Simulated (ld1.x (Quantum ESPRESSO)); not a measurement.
Building the TM semilocal potential for cadmium (PBE, scalar-relativistic).

| Property | Result |
| --- | --- |
| Element | cadmium |
| Generator | ld1.x (Quantum ESPRESSO) 7.5 |
| Type | norm-conserving Troullier–Martins (semilocal form) |
| Functional | PBE |
| Relativity | scalar-relativistic |
| Frozen core | [Ar] 3d10 |
| Valence charge | 20 |
| Reference configuration | 4s2 4p6 4d10 5s1.75 5p0 (charge +0.25) |
| Partial waves | 4p (bound): rc 1.50 bohr; 4d (bound): rc 1.45 bohr; 4s (bound): rc 1.00 bohr |
| Local potential | the s channel |
| Core correction | Bessel-smoothed model core inside 0.45 bohr |

Occupied shells without a wave of their own: 5s. They enter only through the test configuration that unscreens the potential, and ld1.x also counts them in the model core charge.

Q: Does the generator finish with these settings?

A: Yes, a potential is produced.

Q: Estimate the cutoffs (Ry, on a coarse ladder) from which the occupation-weighted sum of valence levels, in a spherical-Bessel basis at the reference potential, stays within 10 and 1 mRy of its value at 400 Ry.

A: 140 Ry and 260 Ry.

Q: Which valence shell sets the plane-wave cutoff?

A: 4s: its level needs 230 Ry to come within 1 mRy, against 140 Ry for 5s.

Q: Tests: 4s2 4p6 4d10 5s2 5p0; 4s2 4p6 4d10 5s1 5p0; 4s2 4p6 4d10 5s0 5p0; 4s2 4p6 4d9 5s2 5p0; 4s2 4p6 4d10 5s1 5p1; 4s1 4p6 4d10 5s2 5p0; 4s2 4p6 4d10 5s0 5p2. Which has the largest error in its energy relative to the reference configuration, and how large is it?

A: 4s2 4p6 4d10 5s0 5p0, with -746 meV (all-electron minus pseudo) on +24.77 eV.

ld1.x takes every shell without a wave as core, so the model core holds the 5s electrons as well and exchange and correlation see them twice. This cancels in the reference configuration, but the file is broken for other ones, and its errors say nothing about a proper core correction.

The calculation behind this took 2.6 s of wall time on one thread (processor not recorded).
